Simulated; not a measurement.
Consider the formal exchange of groups at the Sn–C bond: `B[C](=C)[SnH3]` + `[CH3][AlH2]` → `[CH3][AlH][SnH3]` + `BC=C`.

Isolated molecules relaxed with PBE0-D4/def2-TZVP; ΔE leaves out vibrations. CBS: MP2 limit from def2 TZ/QZ plus the TZ coupled-cluster correction, frozen cores. This one scheme is used for every species. Functionals use def2-TZVPP. def2 core potentials past Kr. For Sn outer-core shells are correlated without core-valence functions, which leaves a few kJ/mol of doubt a bond.

**Question.** Is it downhill or uphill in electronic energy at CCSD(T)/CBS, and by how much? (Estimate.)

**Answer.** The calculation gave: Downhill: ΔE = -65.5 kJ/mol.

**Question.** What do these levels give: PBE0-D4, ωB97X-V, ωB97M-V, SCS-MP2/def2-TZVPP, CCSD(T)/def2-TZVPP, SCS-MP2/def2-QZVPP? (Estimate.)

**Answer.** The program gave: PBE0-D4 -75.3, ωB97X-V -64.9, ωB97M-V -65.1, SCS-MP2/def2-TZVPP -57.2, CCSD(T)/def2-TZVPP -62.2, SCS-MP2/def2-QZVPP -58.7 kJ/mol.

Largest T1 diagnostic among the species: 0.013.

In def2-TZVPP, CCSD(T) changes the Hartree–Fock value by +7.7 kJ/mol (the triples alone add +2.4 kJ/mol) and MP2 changes it by +12.4 kJ/mol. The D4 term adds +6.2 kJ/mol with B3LYP and +3.1 kJ/mol with PBE0; it sums over pairs of atoms, weighted by their polarisabilities, and B3LYP, whose exchange is more repulsive, gets the larger term.

B3LYP here is the variant with VWN-RPA as its local correlation; programs differ in this.

Wall times of runs on species here (7 to 11 atoms): PBE0-D4/def2-TZVPP single point (4 runs), 1.2 to 3.6 s each on 2 to 4 threads; wB97M-V/def2-TZVPP single point (4 runs), 3.9 to 16 s each on 2 to 4 threads; MP2/def2-QZVPP single point (3 runs), 17 to 24 s each on 2 to 4 threads; CCSD(T)/def2-QZVPP single point, 6.2 min on 2 threads. They ran on Arm Neoverse V1 or Arm Neoverse V2 (where recorded). Some hosts were shared with other jobs. The program was a development build.
